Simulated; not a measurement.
Basis sets compared for Mo(SeMe2)(CO)5 (C7H6MoO5Se). Charge 0, multiplicity 1. Geometry r2SCAN-D4/def2-SVP. The program on 2 threads of AMD EPYC 7R13 on a shared host and a share (18 GiB) of an NVIDIA H100 80GB HBM3; times are rough, and most runs start from earlier orbitals.

Cartesian coordinates in Å:
```
Mo 0.0537 1.0133 -0.8010
Se 1.0337 -1.0933 0.5210
C -0.2140 -2.5480 0.1430
C 0.4888 -0.8213 2.3770
H -1.2437 -2.2157 0.3324
H 0.0411 -3.4152 0.7674
H -0.0948 -2.8044 -0.9178
H -0.5864 -0.6011 2.4224
H 0.7318 -1.7197 2.9610
H 1.0607 0.0358 2.7561
C -0.6583 2.5800 -1.7935
O -1.0761 3.4900 -2.3712
C 1.8985 1.3312 -1.6335
O 2.9258 1.5322 -2.1133
C -1.7684 0.6742 0.0456
O -2.7943 0.4698 0.5343
C 0.5535 2.2332 0.7601
O 0.8276 2.9305 1.6368
C -0.4446 -0.1982 -2.3689
O -0.7344 -0.8734 -3.2578
```

In the def2 sets Mo takes a core potential; there is no spin–orbit coupling. Single mean-field runs in def2-TZVP are fitted with def2-universal-jkfit.

Binding counts from free atoms (Mo septet, Se triplet, C triplet, H doublet, O triplet) in the same basis, without a counterpoise term.

```json
{"level": "PBE-D4/def2-SVP", "functions": "261", "energy (Eh)": "-3114.6086", "HOMO (eV)": "-5.43", "LUMO (eV)": "-2.47", "binding per atom (eV)": "5.24", "wall time": "4.9 s"}
{"level": "PBE0-D4/def2-SVP", "functions": "261", "energy (Eh)": "-3114.6072", "HOMO (eV)": "-6.38", "LUMO (eV)": "-1.72", "binding per atom (eV)": "4.98", "wall time": "5 s"}
```

Problem. Estimate the rows for PBE-D4/def2-TZVP (with forces), PBE0-D4/def2-TZVP (with forces).

Solution. 
```json
{"level": "PBE-D4/def2-TZVP (with forces)", "functions": "496", "energy (Eh)": "-3115.6692", "HOMO (eV)": "-5.56", "LUMO (eV)": "-2.63", "binding per atom (eV)": "5.17", "wall time": "6.5 s"}
{"level": "PBE0-D4/def2-TZVP (with forces)", "functions": "496", "energy (Eh)": "-3115.6668", "HOMO (eV)": "-6.44", "LUMO (eV)": "-1.82", "binding per atom (eV)": "4.93", "wall time": "8 s"}
```
